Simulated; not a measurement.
Mulliken charges of CH3BrF2Sn, SMILES `[CH3][Sn]([F])([F])[Br]` from ωB97M-V/def2-TZVPP (PBE0-D4/def2-TZVP geometry).

| atom | x (Å) | y (Å) | z (Å) | charge (e) |
| --- | --- | --- | --- | --- |
| C1 | -0.972 | -0.270 | 0.697 | -0.582 |
| Sn2 | 0.723 | 0.143 | -0.487 | 1.269 |
| F3 | 2.283 | 0.308 | 0.594 | -0.463 |
| F4 | 1.140 | -1.333 | -1.616 | -0.463 |
| Br5 | 0.662 | 2.118 | -1.921 | -0.270 |
| H6 | -1.834 | -0.392 | 0.044 | 0.168 |
| H7 | -0.779 | -1.189 | 1.249 | 0.172 |
| H8 | -1.130 | 0.560 | 1.383 | 0.169 |

Question: By hand: the dipole of these point charges (1 e Å = 4.8032 D).

Answer: Σ q r = (-0.913, 0.066, 0.424) e Å, of length 1.009 e Å = 4.85 D.

Question: How does the dipole of the full density compare? (Best estimate.)

Answer: the program gave: (-0.759, 0.053, 0.353) e Å, 4.03 D; the point charges give 1.20 times that, at 0° from its direction.

Point charges leave out the atoms' own dipoles, such as those of lone pairs, and Mulliken's split depends on the basis, so the two needn't agree.

Wall-clock times of runs on this molecule (8 atoms): PBE0-D4/def2-TZVPP single point, 3.4 s; B97M-V/def2-TZVPP single point, 11 s; PBE0-D4/def2-TZVP relaxation, 25 s; PBE0-D4/def2-TZVP vibrational analysis, 2.6 min. They ran on 4 threads of Arm Neoverse V2. The hosts were shared, and the program was a development build.
